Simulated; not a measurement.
Input:

```yaml
crystal:
  lattice:
    - [7.67918, 0.0, 0.0]
    - [0.0, 7.67918, 0.0]
    - [0.0, 0.0, 20.254362]
  atoms:
    - { symbol: H, position: [0.40939201, 0.0, 0.04937208] }
    - { symbol: H, position: [0.09060797, 0.0, 0.04937208] }
    - { symbol: H, position: [0.90939198, 0.0, 0.04937208] }
    - { symbol: H, position: [0.59060795, 0.0, 0.04937208] }
    - { symbol: H, position: [0.40939201, 0.49999998, 0.04937208] }
    - { symbol: H, position: [0.09060797, 0.49999998, 0.04937208] }
    - { symbol: H, position: [0.90939198, 0.49999998, 0.04937208] }
    - { symbol: H, position: [0.59060795, 0.49999998, 0.04937208] }
    - { symbol: Si, position: [0.24999999, 0.0, 0.09210362] }
    - { symbol: Si, position: [0.74999997, 0.0, 0.09210362] }
    - { symbol: Si, position: [0.24999999, 0.49999998, 0.09210362] }
    - { symbol: Si, position: [0.74999997, 0.49999998, 0.09210362] }
    - { symbol: Si, position: [0.24999999, 0.24999999, 0.15912622] }
    - { symbol: Si, position: [0.74999997, 0.24999999, 0.15912622] }
    - { symbol: Si, position: [0.24999999, 0.74999997, 0.15912622] }
    - { symbol: Si, position: [0.74999997, 0.74999997, 0.15912622] }
    - { symbol: Si, position: [0.0, 0.24999999, 0.22614882] }
    - { symbol: Si, position: [0.49999998, 0.24999999, 0.22614882] }
    - { symbol: Si, position: [0.0, 0.74999997, 0.22614882] }
    - { symbol: Si, position: [0.49999998, 0.74999997, 0.22614882] }
    - { symbol: Si, position: [0.0, 0.0, 0.29317142] }
    - { symbol: Si, position: [0.49999998, 0.0, 0.29317142] }
    - { symbol: Si, position: [0.0, 0.49999998, 0.29317142] }
    - { symbol: Si, position: [0.49999998, 0.49999998, 0.29317142] }
    - { symbol: Si, position: [0.24999999, 0.09690689, 0.35821913] }
    - { symbol: Si, position: [0.74999997, 0.09690689, 0.35821913] }
    - { symbol: Si, position: [0.24999999, 0.40309309, 0.34044518] }
    - { symbol: Si, position: [0.74999997, 0.40309309, 0.34044518] }
    - { symbol: H, position: [0.24999999, 0.46898023, 0.40753502] }
    - { symbol: H, position: [0.74999997, 0.46898023, 0.40753502] }
    - { symbol: C, position: [1.0769375, 0.3338429, 0.40259781], spin: 1.0 }
magnetization:
  spin_polarized: true
basis:
  ecutwfc: 420.0
kpoints:
  mp_grid: { grid: [2, 2, 1] }
hamiltonian:
  xc: pbe
  pseudopotentials: { kind: paw, paw: { folder: soft_1 } }
scf:
  occupations: { method: fermi_dirac, width: 0.05 }
  lower_state_search: "off"
relax:
  f_tol: 0.03
  max_steps: 60
  adjacent_minimum: "off"
  constraints: [{ sites: [0, 1, 2, 3, 4, 5, 6, 7, 8, 9, 10, 11] }]
```

Command:

```bash
$ dft run input.yaml --threads 4 --pin off --max-ram 10240MiB --backend cpu --events-out ev --progress --plain --runs-dir out
```

Hardware: 4 threads of Arm Neoverse V1, on a shared host.

Roughly how long does this run take, and how much memory?

14 min, with a peak of 2.6 GiB, for 26 ionic steps.
